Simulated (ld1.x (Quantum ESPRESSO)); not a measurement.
# tellurium (Te): RRKJ pseudisation with PBE, scalar-relativistic reference atom.

The input file (ld1.x (Quantum ESPRESSO) 7.5):

```
&input
   title='Te', zed=52., rel=1, dft='PBE', iswitch=3,
   config='[Kr] 4d10 5s2 5p3 5d-2',
   nld=3, rlderiv=2.05, eminld=-4.0, emaxld=5.0, deld=0.02
 /
 &inputp
   pseudotype=2, tm=.false., lloc=1,
   nlcc=.false.,
   file_pseudopw='Te.UPF', file_wfcaegen='ae.wfc', file_wfcncgen='nc.wfc', file_beta='beta', file_chi='chi'
 /
3
5S  1  0   2.00   0.00  1.35  1.35  0.0
5D  3  2  -2.00  -0.10  1.80  1.80  0.0
5P  2  1   3.00   0.00  1.90  1.90  0.0
 &test
   configts(1)='5s2 5p3'
 /
```

Command:

```bash
ld1.x < Te.in > Te.out
```

Resulting log (shortened: banner, matrices, multipoles, cross overlaps and the repeated all-electron block are left out):

```
[... start of the log left out ...]
     Ekin =   14237.474408 Ry,    7118.737204 Ha,  193710.707636 eV
     Encl =  -32837.559561 Ry,  -16418.779781 Ha, -446777.758296 eV
     Eh   =    5362.341150 Ry,    2681.170575 Ha,   72958.368114 eV
     Exc  =    -350.510681 Ry,    -175.255340 Ha,   -4768.940760 eV

     normalization and overlap integrals

     s(1S/1S) =  1.000000  <r> =   0.0278  <r2> =    0.0010  r(max) =   0.0178
     s(2S/2S) =  1.000000  <r> =   0.1198  <r2> =    0.0169  r(max) =   0.1014
     s(2P/2P) =  1.000000  <r> =   0.1048  <r2> =    0.0134  r(max) =   0.0810
     s(3S/3S) =  1.000000  <r> =   0.3221  <r2> =    0.1186  r(max) =   0.2934
     s(3P/3P) =  1.000000  <r> =   0.3202  <r2> =    0.1189  r(max) =   0.2861
     s(4S/4S) =  1.000000  <r> =   0.7646  <r2> =    0.6607  r(max) =   0.7038
     s(4P/4P) =  1.000000  <r> =   0.8210  <r2> =    0.7686  r(max) =   0.7399
     s(3D/3D) =  1.000000  <r> =   0.2968  <r2> =    0.1043  r(max) =   0.2372
     s(4D/4D) =  1.000000  <r> =   0.9704  <r2> =    1.1066  r(max) =   0.8076
     s(5S/5S) =  1.000000  <r> =   2.0317  <r2> =    4.6626  r(max) =   1.7749
     s(5P/5P) =  1.000000  <r> =   2.4821  <r2> =    7.0276  r(max) =   2.1144

     ------------------------ End of All-electron run ------------------------

     --------------------- Generating NC pseudopotential ---------------------

      Generating local pot.: lloc=1, matching radius rcloc =   1.9000
     Message from routine compute phi:
     negative determinant

      ld=   1.374956 f2ae -2.796775 faenor  0.129440
           0        1246        1245   99.360662061076837

 %%%%%%%%%%%%%%%%%%%%%%%%%%%%%%%%%%%%%%%%%%%%%%%%%%%%%%%%%%%%%%%%%%%%%%%%%%%%%%
     Error in routine compute_chi (1):
     n is too large
 %%%%%%%%%%%%%%%%%%%%%%%%%%%%%%%%%%%%%%%%%%%%%%%%%%%%%%%%%%%%%%%%%%%%%%%%%%%%%%

     stopping ...
```

The run stopped because the Bessel-function wave could not be built (negative determinant in compute_phi), and the routine for χ then failed on it.

The run took about 0.1 s on one core of a shared server CPU.
